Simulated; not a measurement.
Vertical ionisation energy (eV) of eight halogen compounds: PBE beside CAM-B3LYP, computed with an electronic-structure code for isolated molecules in the bases named; differences from unrounded values. The eight are the first of their class met in an unordered collection, after screening for sound electronic states; none was chosen by its value. Functionals give these values as differences of separate SCF runs (ΔSCF), EOM-CCSD as a root; each molecule has one DFT geometry for both levels.

```csv
molecule,basis,CAM-B3LYP,PBE,difference
"dibromo(difluoro)methane (CBr2F2), SMILES FC(F)(Br)Br",def2-SVPD,11.14,10.50,-0.64
"(1Z)-1-chloro-2-fluorobuta-1,3-diene (C₄H₄ClF), SMILES F/C(=C\Cl)C=C",def2-SVPD,9.00,8.74,-0.25
"C3H3F3, SMILES F[C@H]1[C@H](F)[C@H]1F",def2-SVPD,11.35,10.59,-0.75
"C₂H₄BrCl, SMILES Br[C@H](Cl)C",def2-SVPD,10.69,10.16,-0.53
"C₄H₇F, SMILES C=C(F)CC",def2-SVPD,9.74,9.53,-0.21
"C4H4ClF, SMILES F[C@H]1C=C(Cl)C1",def2-SVPD,9.88,9.61,-0.28
"2,2-dichloropropane (C3H6Cl2), SMILES CC(Cl)(Cl)C",def2-SVPD,10.96,10.34,-0.62
"Se(Br)(OMe) (CH3BrOSe), SMILES CO[Se]Br",def2-SVPD,9.07,8.63,-0.45
```

PBE lies below CAM-B3LYP in 8 and above it in 0 of the eight; the mean signed difference is -0.47 and the largest -0.75 eV.
